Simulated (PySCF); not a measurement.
## A small calculation by hand: dipole moment from atomic charges

B(Br)(OH)(OMe) (CH₄BBrO₂), SMILES COB(O)Br. Atoms are numbered in the order given.

```xyz
9

B     -0.4149    -0.4232     0.1277
Br     0.7643     1.1369     0.1607
O     -1.2872    -0.6387     1.1433
H     -1.2468     0.0341     1.8331
O     -0.3156    -1.2454    -0.9254
C     -1.1110    -2.4117    -1.0752
H     -1.7088    -2.3208    -1.9954
H     -0.4470    -3.2842    -1.1747
H     -1.7841    -2.5621    -0.2181
```
Charge 0, spin multiplicity 1.

The structure is a stationary point at B3LYP-D3(BJ)/def2-SVP. This is a generated structure with no PubChem entry under its InChIKey; it may be hypothetical. One conformer was computed; it need not be the lowest.

Charges (e) from r2SCAN/def2-TZVP (PySCF):

| atom | Mulliken | ESP fit |
|---|---|---|
| B1 | 0.304 | 0.392 |
| Br2 | -0.155 | -0.202 |
| O3 | -0.430 | -0.498 |
| H4 | 0.340 | 0.377 |
| O5 | -0.268 | -0.268 |
| C6 | -0.145 | -0.100 |
| H7 | 0.117 | 0.101 |
| H8 | 0.117 | 0.103 |
| H9 | 0.118 | 0.095 |

The dipole moment of the full density is 2.12 D.

Q: What dipole moment does each set of point charges give, and which comes closer to that of the density?

A: 
μ = Σ q r, and 1 e Å = 4.8032 D.
Mulliken: Σ q r = (-0.332, -0.293, 0.153) e Å, |μ| = 2.25 D.
ESP fit: Σ q r = (-0.338, -0.306, 0.152) e Å, |μ| = 2.31 D.
Mulliken comes closer in size. That is a chance agreement: Mulliken charges aren't made to reproduce the dipole moment, and they depend strongly on the basis set. Point charges leave out the atoms' own dipoles (lone pairs, polarised bonds). A fit to the potential can absorb much of their effect, but needn't give the exact dipole moment, and here it comes out too large.
